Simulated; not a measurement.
All-electron atom: Po8+ in [Xe] 4f14 5d8.

Calculated with a radial shooting solver on a logarithmic mesh with Libxc functionals: scalar-relativistic Kohn-Sham, LDA (Slater exchange, VWN5 correlation), spin-polarised, spherical densities, finite nucleus; open shells are filled with parallel spins first (spin-orbit coupling, left out, can overturn this in heavy ions); Fermi nuclear charge, rms radius 5.5628 fm.

Energy parts (eV):
| part | energy |
|---|---|
| total | -602920.17 |
| kinetic | 685635.91 |
| electron-nucleus | -1500005.62 |
| Hartree | 221984.69 |
| exchange-correlation | -10535.16 |

Orbitals (lengths in bohr, moments of r in powers of bohr):
| orbital | occ. | eigenvalue (eV) | <1/r> |
|---|---|---|---|
| 1s up | 1 | -93254.72 | 105.1 |
| 1s down | 1 | -93254.71 | 105.1 |
| 2s up | 1 | -16928.84 | 24.71 |
| 2s down | 1 | -16928.56 | 24.71 |
| 2p up | 3 | -14469.99 | 21.53 |
| 2p down | 3 | -14469.76 | 21.53 |
| 3s up | 1 | -4195.296 | 9.154 |
| 3s down | 1 | -4195.146 | 9.154 |
| 3p up | 3 | -3494.928 | 8.238 |
| 3p down | 3 | -3494.769 | 8.238 |
| 3d up | 5 | -2799.515 | 7.718 |
| 3d down | 5 | -2799.297 | 7.718 |
| 4s up | 1 | -1062.388 | 3.959 |
| 4s down | 1 | -1062.104 | 3.959 |
| 4p up | 3 | -832.6854 | 3.547 |
| 4p down | 3 | -832.3996 | 3.547 |
| 4d up | 5 | -572.9334 | 3.195 |
| 4d down | 5 | -572.6007 | 3.195 |
| 4f up | 7 | -287.5311 | 2.819 |
| 4f down | 7 | -287.1392 | 2.821 |
| 5s up | 1 | -283.8517 | 1.712 |
| 5s down | 1 | -282.4309 | 1.715 |
| 5p up | 3 | -216.8880 | 1.486 |
| 5p down | 3 | -215.2824 | 1.488 |
| 5d up | 5 | -140.3097 | 1.202 |
| 5d down | 3 | -138.6376 | 1.201 |

The highest occupied level is 5d down at -138.64 eV. Summed over all electrons, <r^2> = 24.59 bohr^2, which gives a Langevin (diamagnetic) susceptibility term of -19.5 x 10^-6 cm^3/mol. The density falls to 0.001 e/bohr^3 at r = 2.51 bohr. For comparison, the ionisation energy in NIST's Atomic Spectra Database is 146 eV (theoretical). In exact Kohn-Sham theory the highest level is minus the ionisation energy; the functional's error, spin-orbit coupling or QED terms that a run lacks, the filling of open shells and the uncertainty of a tabulated value can all part the two. Spin moment in Bohr magnetons: 2. The electron density at the nucleus is 3.472e+06 e/bohr^3 (large components only). The spin density at the nucleus is -16.22 e/bohr^3 (1s -0.65, 2s -2.62, 3s -0.23, 4s 1.58, 5s -14.30).

The calculation behind this took 0.25 s of wall time on one thread (processor not recorded).
